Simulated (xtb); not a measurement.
xtb input (GFN2-xTB):

```bash
xtb mol.xyz --gfn 2 --sp --chrg 1 --uhf 1
```
mol.xyz:
```
18

C      2.76369132     0.31474672     0.69280404
C      1.48885845     0.70152312    -0.05026561
C      0.52080312    -0.47652226    -0.22223815
C     -0.70146998    -0.10809803    -1.00612560
C     -1.96146057    -0.06227150    -0.57848460
C     -2.47418223    -0.38637167     0.79058562
H      3.43445351     1.16838449     0.80581594
H      2.53636209    -0.06449988     1.69215530
H      3.30758233    -0.46855399     0.15914055
H      0.97436493     1.50558151     0.48348868
H      1.74289486     1.10405986    -1.03576104
H      0.25426696    -0.86802930     0.76134017
H      1.04813169    -1.28545441    -0.74175690
H     -0.51378121     0.17249191    -2.03959907
H     -2.72100132     0.24381681    -1.29259016
H     -1.68289798    -0.67084657     1.48221111
H     -3.00106632     0.47189529     1.21778749
H     -3.19675028    -1.20688393     0.75011351
```

Output:

```
-----------------------------------------------------------
     |                   =====================                   |
     |                           x T B                           |
     |                   =====================                   |
     |                         S. Grimme                         |
     |          Mulliken Center for Theoretical Chemistry        |
     |                    University of Bonn                     |
      -----------------------------------------------------------

   xtb is free software: you can redistribute it and/or modify it under
   the terms of the GNU Lesser General Public License as published by
   the Free Software Foundation, either version 3 of the License, or
   (at your option) any later version.

   xtb is distributed in the hope that it will be useful,
   but WITHOUT ANY WARRANTY; without even the implied warranty of
   MERCHANTABILITY or FITNESS FOR A PARTICULAR PURPOSE.  See the
   GNU Lesser General Public License for more details.

   Cite this work as:
   * C. Bannwarth, E. Caldeweyher, S. Ehlert, A. Hansen, P. Pracht,
     J. Seibert, S. Spicher, S. Grimme, WIREs Comput. Mol. Sci., 2020, 11,
     e01493. DOI: 10.1002/wcms.1493

   for GFN2-xTB:
   * C. Bannwarth, S. Ehlert and S. Grimme., J. Chem. Theory Comput., 2019,
     15, 1652-1671. DOI: 10.1021/acs.jctc.8b01176
   for GFN1-xTB:
   * S. Grimme, C. Bannwarth, P. Shushkov, J. Chem. Theory Comput., 2017,
     13, 1989-2009. DOI: 10.1021/acs.jctc.7b00118
   for GFN0-xTB:
   * P. Pracht, E. Caldeweyher, S. Ehlert, S. Grimme, ChemRxiv, 2019, preprint.
     DOI: 10.26434/chemrxiv.8326202.v1
   for GFN-FF:
   * S. Spicher and S. Grimme, Angew. Chem. Int. Ed., 2020, 59, 15665-15673.
     DOI: 10.1002/anie.202004239

   for ALPB and GBSA implicit solvation:
   * S. Ehlert, M. Stahn, S. Spicher, S. Grimme, J. Chem. Theory Comput.,
     2021, 17, 4250-4261. DOI: 10.1021/acs.jctc.1c00471

   for ddCOSMO and CPCM-X implicit solvation:
   * M. Stahn, S. Ehlert, S. Grimme, J. Phys. Chem. A,
     2023, XX, XXXX-XXXX. DOI: 10.1021/acs.jpca.3c04382

   for DFT-D4:
   * E. Caldeweyher, C. Bannwarth and S. Grimme, J. Chem. Phys., 2017,
     147, 034112. DOI: 10.1063/1.4993215
   * E. Caldeweyher, S. Ehlert, A. Hansen, H. Neugebauer, S. Spicher,
     C. Bannwarth and S. Grimme, J. Chem. Phys., 2019, 150, 154122.
     DOI: 10.1063/1.5090222
   * E. Caldeweyher, J.-M. Mewes, S. Ehlert and S. Grimme, Phys. Chem. Chem. Phys.
     2020, 22, 8499-8512. DOI: 10.1039/D0CP00502A

   for sTDA-xTB:
   * S. Grimme and C. Bannwarth, J. Chem. Phys., 2016, 145, 054103.
     DOI: 10.1063/1.4959605

   in the mass-spec context:
   * V. Asgeirsson, C. Bauer and S. Grimme, Chem. Sci., 2017, 8, 4879.
[...]
         #    Occupation            Energy/Eh            Energy/eV
      -------------------------------------------------------------
         1        2.0000           -0.8316412             -22.6301
       ...           ...                  ...                  ...
         6        2.0000           -0.7256027             -19.7447
         7        2.0000           -0.7132882             -19.4096
         8        2.0000           -0.6864594             -18.6795
         9        2.0000           -0.6804459             -18.5159
        10        2.0000           -0.6727879             -18.3075
        11        2.0000           -0.6589780             -17.9317
        12        2.0000           -0.6440651             -17.5259
        13        2.0000           -0.6354332             -17.2910
        14        2.0000           -0.6249489             -17.0057
        15        2.0000           -0.6102120             -16.6047
        16        2.0000           -0.6094798             -16.5848
        17        1.9435           -0.5943147             -16.1721
        18        1.0565           -0.5889646             -16.0265 (HOMO)
        19                         -0.4095011             -11.1431 (LUMO)
        20                         -0.1093425              -2.9754
        21                         -0.0829387              -2.2569
        22                         -0.0651489              -1.7728
        23                         -0.0557080              -1.5159
        24                         -0.0340002              -0.9252
        25                         -0.0244337              -0.6649
        26                         -0.0058149              -0.1582
        27                          0.0169325               0.4608
        28                          0.0241411               0.6569
        29                          0.0399901               1.0882
       ...                                ...                  ...
        36                          0.4147494              11.2859
      -------------------------------------------------------------
                  HL-Gap            0.1794636 Eh            4.8835 eV
             Fermi-level           -0.5454363 Eh          -14.8421 eV

     #   Z          covCN         q      C6AA      α(0)
     1   6 C        3.750    -0.120    22.865     6.820
     2   6 C        3.800    -0.047    21.425     6.590
     3   6 C        3.803    -0.063    21.699     6.632
     4   6 C        2.887     0.014    27.701     8.629
     5   6 C        2.885     0.028    27.371     8.577
     6   6 C        3.752    -0.124    22.941     6.830
     7   1 H        0.924     0.109     1.702     2.040
     8   1 H        0.924     0.083     1.952     2.185
     9   1 H        0.924     0.100     1.781     2.087
    10   1 H        0.924     0.108     1.711     2.045
    11   1 H        0.924     0.090     1.876     2.142
    12   1 H        0.924     0.092     1.855     2.130
    13   1 H        0.924     0.142     1.447     1.881
    14   1 H        0.925     0.102     1.762     2.076
    15   1 H        0.925     0.108     1.716     2.049
    16   1 H        0.925     0.090     1.878     2.143
    17   1 H        0.924     0.142     1.445     1.880
    18   1 H        0.924     0.144     1.434     1.873

 Mol. C6AA /au·bohr⁶  :       2022.324338
 Mol. C8AA /au·bohr⁸  :      44974.418589
 Mol. α(0) /au        :         68.609283

Wiberg/Mayer (AO) data.
largest (>0.10) Wiberg bond orders for each atom

 ---------------------------------------------------------------------------
     #   Z sym  total        # sym  WBO       # sym  WBO       # sym  WBO
 ---------------------------------------------------------------------------
     1   6 C    3.950 --     2 C    1.043     8 H    0.965     9 H    0.934
                             7 H    0.926
     2   6 C    3.947 --     1 C    1.043    11 H    0.949     3 C    0.927
                            10 H    0.909
     3   6 C    3.968 --     4 C    1.115    12 H    0.953     2 C    0.927
                            13 H    0.873
     4   6 C    3.888 --     5 C    1.599     3 C    1.115    14 H    0.954
     5   6 C    3.864 --     4 C    1.599     6 C    1.136    15 H    0.954
     6   6 C    3.966 --     5 C    1.136    16 H    0.972    17 H    0.888
                            18 H    0.886
     7   1 H    0.965 --     1 C    0.926
     8   1 H    0.977 --     1 C    0.965
     9   1 H    0.962 --     1 C    0.934
    10   1 H    0.975 --     2 C    0.909
    11   1 H    0.976 --     2 C    0.949
    12   1 H    0.986 --     3 C    0.953
    13   1 H    0.969 --     3 C    0.873
    14   1 H    0.989 --     4 C    0.954
    15   1 H    0.988 --     5 C    0.954
    16   1 H    0.992 --     6 C    0.972
    17   1 H    0.964 --     6 C    0.888
    18   1 H    0.963 --     6 C    0.886
Note: The following floating-point exceptions are signalling: IEEE_UNDERFLOW_FLAG IEEE_DENORMAL
normal termination of xtb
 ---------------------------------------------------------------------------

Topologies differ in total number of bonds
Writing topology from bond orders to xtbtopo.mol

molecular dipole:
                 x           y           z       tot (Debye)
 q only:       -0.424      -0.083       0.074
   full:       -0.481      -0.086       0.010       1.243
molecular quadrupole (traceless):
                xx          xy          yy          xz          yz          zz
 q only:       15.382       2.748      -9.004      -0.174      -0.335      -6.378
  q+dip:       15.113       2.092      -9.685      -0.687      -0.522      -5.428
   full:       14.700       2.537      -8.602      -0.324      -0.026      -6.098

           -------------------------------------------------
          | TOTAL ENERGY              -18.447036316464 Eh   |
          | GRADIENT NORM               0.080695312224 Eh/α |
          | HOMO-LUMO GAP               4.883452734926 eV   |
           -------------------------------------------------

------------------------------------------------------------------------
------------------------------------------------------------------------
 total:
 SCF:
```
